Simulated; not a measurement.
**Ligand exchange: Cd(CH3)Cl + Sn(CH3)(SH) → Cd(CH3)(SH) + Sn(CH3)Cl**

Species: Cd(CH3)Cl, singlet; Sn(CH3)(SH), singlet; Cd(CH3)(SH), singlet; Sn(CH3)Cl, singlet. The partners trade Cl for SH: Cd–Cl and Sn–SH bonds give way to Cd–SH and Sn–Cl.

Shapes, held fixed at every level: PBE0-D4/def2-TZVP. Flexible molecules stand in one conformer, not always the lowest. Programs: an electronic-structure code. Electronic energies: no zero-point or thermal term.

Problem. Estimate ΔE of this reaction.

Solution. The highest level, CCSD(T)/def2-TZVPP, gives ΔE = +10.2 kJ/mol; the levels span +7.8 to +14.7. The column of differences is taken from that level and isn't an error. No measured value is set beside it here. For atoms past krypton def2 sets carry core potentials with scalar relativity. Outer-core shells of Cd, Sn are correlated in most correlated rows, in sets that cover them unevenly. Core time is wall time times threads, on shared x86 and Arm servers, and rough.

```tsv
level	kind	ΔE (kJ/mol)	less CCSD(T)/def2-TZVPP	core time (sum over the molecules)
HF/def2-TZVPP	Hartree–Fock	+10.6	+0.4	–
r2SCAN-D4/def2-TZVPP	meta-GGA	+10.5	+0.3	33 s
PBE0-D4/def2-TZVPP	global hybrid	+9.8	-0.4	18 s
wB97M-V/def2-TZVPP	range-separated hybrid	+7.8	-2.4	64 s
CCSD(T)/def2-SVP	coupled cluster or CI	+14.7	+4.5	30 s
CCSD/def2-SVP	coupled cluster or CI	+13.8	+3.6	–
CCSD(T)/def2-TZVPP	coupled cluster or CI	+10.2	0.0	6.6 min
```

Timing: 23 timed runs behind this (inputs of 6 to 7 atoms) needed 0.9 s to 1.9 min of wall time each (median 4.7 s), on 2 to 4 threads of Arm Neoverse V2 (where recorded). For example: PBE0-D4/def2-TZVPP single point (4 runs), 0.9 to 4.1 s each; PBE0-D4/def2-TZVP vibrational analysis (3 runs), 24 to 50 s each. This isn't a like-for-like benchmark. Some hosts were shared with other jobs. The program was a development build.
